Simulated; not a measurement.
A structure relaxed at PBE0-D4/def2-TZVP, charge 0, multiplicity 1:

```xyz
12

C    -1.1204   -0.7345    1.4013
C    -0.1587   -1.1264    0.5688
Si    0.6511    0.0121   -0.6414
N     0.3697    1.6214   -0.1567
O     0.1467   -0.1725   -2.1887
Cl    2.6407   -0.5123   -0.7376
H    -1.5924   -1.4176    2.1021
H    -1.4773    0.2915    1.4137
H     0.1602   -2.1666    0.5935
H     0.5879    2.3622   -0.8052
H     0.5866    1.8998    0.7877
H    -0.7940   -0.0572   -2.3374
```

Question: Give its formula and SMILES.

Answer: C2H6ClNOSi, `C=C[Si](N)(O)Cl`.

Question: Summarise the bond lengths by kind.

Answer: 1 × C–C 1.331 Å; 3 × C–H 1.086 to 1.088 Å; 1 × C–Si 1.848 Å; 1 × N–Si 1.704 Å; 1 × O–Si 1.638 Å; 1 × Cl–Si 2.060 Å; 2 × H–N 1.008 Å; 1 × H–O 0.959 Å.

Program: an electronic-structure code.

Wall-clock time of a run on this molecule (12 atoms): PBE0-D4/def2-TZVP relaxation, 20 s. It ran on one NVIDIA H100 GPU, with 2 threads of AMD EPYC 7R13. The host and GPU were shared, so the time is rough. The program was a development build.
